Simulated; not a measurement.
A set of 12 reactions (substitution), with CCSD(T)/CBS values in kJ/mol:

| reaction | ΔE |
| --- | --- |
| `[CH3][GeH]1[CH2][O][AlH]1` + `N=C(N)O` → `C/N=C(\N)O` + `[CH2]1[O][AlH][GeH2]1` | 45.9 |
| `Cl[SiH2][CH2][GaH2]` + `O[SiH3]` → `[SiH3]OC[SiH2]Cl` + `[GaH3]` | 135.7 |
| `C[CH2][Mg][Cl]` + `[NH2][SbH2]` → `CC[NH][SbH2]` + `[MgH][Cl]` | 37.8 |
| `CCCCO` + H₂S → `OCCCS` + CH₄ | 2.7 |
| `FCC(F)F` + `N#CO` → `N#COCF` + `FCF` | 36.4 |
| `B[CH]([SiH3])[ZnH]` + HCl → `BC([SiH3])Cl` + `[ZnH2]` | 116.1 |
| `FCOC(F)C(F)F` + `CC(O)F` → `CC(F)OC(F)F` + `FCOCF` | 2.6 |
| `O[SiH](O)CF` + `[NH2][ZnH]` → `FC[NH][ZnH]` + `O[SiH2]O` | 13.6 |
| `[CH3][Al]1[CH2]O[SiH2]1` + `O[Si]F` → `CO[Si]F` + `[CH2]1O[SiH2][AlH]1` | 101.6 |
| `CC(C)[O][Sn][Cl]` + `[OH][In]([Cl])[Cl]` → `CC(C)[O][In]([Cl])[Cl]` + `[OH][Sn][Cl]` | 4.7 |
| `C[As](C)[SiH3]` + `CC(N)O` → `CNC(C)O` + `C[AsH][SiH3]` | 49.4 |
| `[SiH3]OCS` + `[SiH3]CS` → `[SiH3]CSCS` + `O[SiH3]` | -43.9 |

Isolated molecules relaxed with PBE0-D4/def2-TZVP; ΔE leaves out vibrations. CBS: MP2 limit from def2 TZ/QZ plus the TZ coupled-cluster correction, frozen cores. This one scheme is used for every species. Functionals use def2-TZVPP. B3LYP here is the variant with VWN-RPA as its local correlation; programs differ in this. def2 core potentials past Kr. For As, Ga, Ge, In, Mg, Sb, Sn outer-core shells are correlated without core-valence functions, which leaves a few kJ/mol of doubt a bond. Scalar relativity is left out up to krypton. Each species was taken in one conformer, which may not be the lowest. Close contacts that the SMILES don't draw, and that count in the energies: Ga···Cl 2.78 Å in `Cl[SiH2][CH2][GaH2]`.

(1) Give the mean, mean absolute and largest difference (level minus CCSD(T)/CBS, kJ/mol) for: r2SCAN-D4, PBE0-D4, ωB97X-V, ωB97M-V, B2PLYP, r2SCAN, B3LYP, HF/def2-TZVPP, CCSD/def2-TZVPP, CCSD(T)/def2-TZVPP, HF/def2-QZVPP, SCS-MP2/def2-QZVPP, HF/CBS(def2), MP2/CBS(def2). (Best estimate.)

The largest T1 diagnostic in the set is 0.017, for `[OH][Sn][Cl]` (customary mark 0.02).

CCSD(T)/CBS is a level of theory with its own doubt, and the functionals carry their triple-zeta basis error, so these figures describe this set and don't rank the functionals.

## Answers

(1) Computed: 
```tsv
level	mean	mean absolute	largest
r2SCAN-D4	-2.2	3.2	-6.4
PBE0-D4	-2.6	3.8	-7.3
ωB97X-V	-5.0	6.9	-17.0
ωB97M-V	-2.3	3.7	-10.7
B2PLYP	-2.9	4.8	-13.9
r2SCAN	-2.1	3.3	7.3
B3LYP	-4.5	7.8	-23.7
HF/def2-TZVPP	-8.4	13.4	-37.0
CCSD/def2-TZVPP	-1.6	3.9	-9.3
CCSD(T)/def2-TZVPP	-1.4	3.1	5.6
HF/def2-QZVPP	-8.7	13.6	-38.7
SCS-MP2/def2-QZVPP	-1.4	2.1	-4.4
HF/CBS(def2)	-8.7	13.6	-38.9
MP2/CBS(def2)	2.3	4.4	11.4
```

Wall-clock times of runs on species here (2 to 15 atoms): PBE0-D4/def2-TZVPP single point (47 runs), 0.2 to 10 s each on 2 to 4 threads, plus one NVIDIA H100 GPU for 4 of the runs; wB97X-V/def2-TZVPP single point (47 runs), 0.45 to 19 s each on 2 to 4 threads, plus one NVIDIA H100 GPU for 4 of the runs; MP2/def2-QZVPP single point (33 runs), 3.9 to 53 s each on 2 to 4 threads, plus one NVIDIA H100 GPU for 4 of the runs; PBE0-D4/def2-TZVP vibrational analysis (32 runs), 1.5 s to 4.7 min each on 2 to 4 threads. They ran on various AMD EPYC, Arm Neoverse and Intel Xeon processors (where recorded). Some hosts and some GPUs were shared, so the times are rough. The program was a development build.
